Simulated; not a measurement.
All-electron atom: the protactinium ion Pa40+ in [Kr] 4d10 4f5. Method: Dirac Kohn-Sham, BLYP, spin-unpolarised, spherical densities, finite nucleus; open shells fill j = l - 1/2 first; Fermi nuclear charge, rms radius 5.6995 fm; computed with a radial shooting solver on a logarithmic mesh with Libxc functionals.

Spin-orbit splittings of the eigenvalues, e(l+1/2) - e(l-1/2), with zeta = 2 splitting/(2l+1) and mean radii in bohr:

shell  occ.  splitting (eV)  zeta (eV)  <r> j=l-1/2  <r> j=l+1/2
2p        6            3627       2418      0.04659      0.05668
3p        6           841.1      560.7       0.1400       0.1578
3d       10           172.0      68.80       0.1362       0.1414
4p        6           245.7      163.8       0.3092       0.3392
4d       10           48.35      19.34       0.3298       0.3381
4f        5           14.03      4.008       0.3124       0.3160

Run time: the run behind this took 0.12 s on one thread (processor not recorded).
